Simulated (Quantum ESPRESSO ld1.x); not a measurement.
Species: the mendelevium ion Md70+. Configuration: [Ar] 3d10 4s2 4p1. Method: Dirac Kohn-Sham, relativistic LDA (MacDonald-Vosko exchange, VWN5 correlation), spin-unpolarised, spherical densities, point nucleus; open shells fill j = l - 1/2 first; computed with ld1.x of Quantum ESPRESSO 7.5.

Unscreened Slater integrals over Kohn-Sham orbitals (eV). Large and small components are both included. Empty in this configuration: 4p3/2.

integral          value
F0(4p1/2,4p1/2)  100.78
F0(4p1/2,4s1/2)  99.438
G1(4p1/2,4s1/2)  64.752
F0(4p1/2,3d5/2)  124.55
G3(4p1/2,3d5/2)  13.210
F0(4p1/2,3d3/2)  125.86
G1(4p1/2,3d3/2)  12.928
F0(4p1/2,4p3/2)  95.130
G2(4p1/2,4p3/2)  44.426
F0(4s1/2,4s1/2)  98.275
F0(4s1/2,3d5/2)  121.69
G2(4s1/2,3d5/2)  12.501
F0(4s1/2,3d3/2)  122.85
G2(4s1/2,3d3/2)  12.160
F0(4s1/2,4p3/2)  94.124
G1(4s1/2,4p3/2)  60.227
F0(3d5/2,3d5/2)  202.22
F2(3d5/2,3d5/2)  104.28
F4(3d5/2,3d5/2)  67.390
F0(3d5/2,3d3/2)  206.74
F2(3d5/2,3d3/2)  105.56
G2(3d5/2,3d3/2)  101.60
G4(3d5/2,3d3/2)  65.602
F0(3d5/2,4p3/2)  114.61
F2(3d5/2,4p3/2)  34.249
G1(3d5/2,4p3/2)  10.855
G3(3d5/2,4p3/2)  11.155
F0(3d3/2,3d3/2)  211.72
F2(3d3/2,3d3/2)  107.39
F0(3d3/2,4p3/2)  115.71
F2(3d3/2,4p3/2)  33.317
G1(3d3/2,4p3/2)  10.819
G3(3d3/2,4p3/2)  10.827
F0(4p3/2,4p3/2)  90.684
F2(4p3/2,4p3/2)  46.316

Time and hardware: the run behind this took 0.61 s on one thread of Intel Xeon at 2.6 GHz. The host was shared with other jobs, which can slow a run.
